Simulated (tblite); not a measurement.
Input of a run (GFN2-xTB geometry optimisation, gas phase (tblite 0.8.0)), started from a force field or distance geometry:
```
{"job": {"kind": "relax", "xc": "GFN2-xTB", "basis": "xTB"}, "charge": 1, "multiplicity": 2}
C     -2.144900    -1.087400     0.440600
C     -1.276000     0.031100    -0.041800
C     -1.893800     1.193800    -0.712400
C      0.162800    -0.117600    -0.018700
C      0.963500    -1.245700     0.423800
C      2.261600    -0.991200     0.264400
C      2.513100     0.373000    -0.299400
C      1.113700     0.956800    -0.480200
H     -3.150800    -0.719700     0.684700
H     -2.255300    -1.851200    -0.330300
H     -1.763100    -1.554500     1.347600
H     -1.418400     2.133100    -0.435300
H     -2.963800     1.295600    -0.432800
H     -1.841000     1.079500    -1.805200
H      0.552600    -2.157500     0.804800
H      3.054600    -1.681800     0.531600
H      3.104900     0.981900     0.399300
H      3.045700     0.303000    -1.249100
H      0.932700     1.200100    -1.532400
H      0.996600     1.869400     0.112400
```

Output (eV, eV/Å):
```
step      E/eV     max force
  0    -619.50411    2.270
  1    -619.61005    1.252
  2    -619.63958    0.431
  3    -619.66299    0.387
  4    -619.67651    0.227
  5    -619.68268    0.217
  6    -619.68969    0.217
  7    -619.69393    0.135
  8    -619.69615    0.083
  9    -619.69742    0.088
 10    -619.69856    0.098
 11    -619.69947    0.078
 12    -619.70004    0.047
 13    -619.70036    0.045
 14    -619.70062    0.038
 15    -619.70088    0.037
 16    -619.70114    0.036
 17    -619.70142    0.045
 18    -619.70169    0.042
 19    -619.70190    0.042
 20    -619.70204    0.033
 21    -619.70214    0.020
 22    -619.70221    0.020
 23    -619.70227    0.019
 24    -619.70232    0.020
 25    -619.70238    0.017
 26    -619.70243    0.019
 27    -619.70247    0.015
 28    -619.70251    0.016
 29    -619.70256    0.019
 30    -619.70262    0.025
 31    -619.70271    0.026
 32    -619.70279    0.023
 33    -619.70287    0.022
 34    -619.70293    0.019
 35    -619.70300    0.024
 36    -619.70306    0.021
 37    -619.70312    0.016
 38    -619.70317    0.017
 39    -619.70321    0.016
 40    -619.70325    0.017
 41    -619.70330    0.018
 42    -619.70337    0.019
 43    -619.70345    0.023
 44    -619.70353    0.021
 45    -619.70359    0.014
 46    -619.70362    0.013
 47    -619.70367    0.017
 48    -619.70375    0.025
 49    -619.70387    0.035
 50    -619.70405    0.038
 51    -619.70427    0.040
 52    -619.70453    0.040
 53    -619.70481    0.039
 54    -619.70510    0.039
 55    -619.70541    0.036
 56    -619.70574    0.037
 57    -619.70585    0.077
 58    -619.70605    0.055
 59    -619.70622    0.025
 60    -619.70630    0.025
 61    -619.70640    0.027
 62    -619.70648    0.022
 63    -619.70656    0.021
 64    -619.70663    0.017
 65    -619.70670    0.017
 66    -619.70676    0.026
 67    -619.70684    0.022
 68    -619.70695    0.020
 69    -619.70710    0.031
 70    -619.70729    0.039
 71    -619.70774    0.051
 72    -619.70828    0.057
 73    -619.70868    0.123
 74    -619.70811    0.132
 75    -619.71007    0.079
 76    -619.71053    0.047
 77    -619.71130    0.059
 78    -619.70640    0.430
 79    -619.71289    0.046
 80    -619.71372    0.047
 81    -619.70482    0.533
 82    -619.71515    0.052
 83    -619.71595    0.046
 84    -619.71362    0.311
 85    -619.71699    0.028
 86    -619.71740    0.030
 87    -619.71772    0.086
 88    -619.71794    0.043
 89    -619.71815    0.026
 90    -619.71856    0.028
 91    -619.71874    0.018
 92    -619.71883    0.017
 93    -619.71894    0.022
 94    -619.71910    0.029
 95    -619.71919    0.033
 96    -619.71932    0.034
 97    -619.71951    0.035
 98    -619.71974    0.030
 99    -619.71992    0.027
100    -619.72004    0.024
101    -619.72013    0.019
102    -619.72021    0.016
103    -619.72028    0.016
104    -619.72033    0.017
105    -619.72039    0.024
106    -619.72048    0.029
107    -619.72062    0.040
108    -619.72077    0.036
109    -619.72089    0.035
110    -619.72097    0.016
111    -619.72102    0.021
112    -619.72107    0.013
113    -619.72110    0.011
114    -619.72113    0.009
```

Summarise the run.

The energy falls by 5.0 kcal/mol over 114 L-BFGS steps, the largest force on an atom goes from 2.27 to 0.009 eV/Å, and the atoms move by 0.315 Å rms after alignment. The bond that changes most is C2–C4 (both ends carbon bonded to 3 C), which shortens by 0.054 Å. Bonds longer at the end by more than 0.005 Å: 2 of 20; shorter: 9. Among the angles that change most is H17–C7–H18, from 109.0° to 104.8°. Among the dihedrals that turn most is C1–C2–C3–H14, from -97° to -150°. The energy rose by more than 1e-5 eV at steps 74, 78, 81 and 84. The first step brought 49 % of the lowering.

What are the final bond lengths?

C1–C2 1.474 Å, C2–C3 1.473 Å, C2–C4 1.393 Å, C4–C5 1.419 Å, C5=C6 1.363 Å, C6–C7 1.470 Å, C7–C8 1.530 Å, C4–C8 1.495 Å, C1–H9 1.088 Å, C1–H10 1.095 Å, C1–H11 1.087 Å, C3–H12 1.095 Å, C3–H13 1.088 Å, C3–H14 1.087 Å, C5–H15 1.075 Å, C6–H16 1.076 Å, C7–H17 1.095 Å, C7–H18 1.095 Å, C8–H19 1.093 Å, C8–H20 1.093 Å. Numbering counts from 1 in the input's order; the species is `C[C+](C)[C]1C=CCC1` [radical].

GFN2-xTB frequencies show an imaginary mode (31i cm⁻¹), so the point is no minimum at that level.

One conformer stands for the species.

These are computed values.

Wall times with 20 atoms in the input: GFN2-xTB geometry optimisation, 0.94 s; GFN2-xTB harmonic vibrations run, 0.94 s. They ran on one thread of Intel Xeon at 2.7 GHz. This isn't a like-for-like benchmark. The hosts were shared with other jobs.
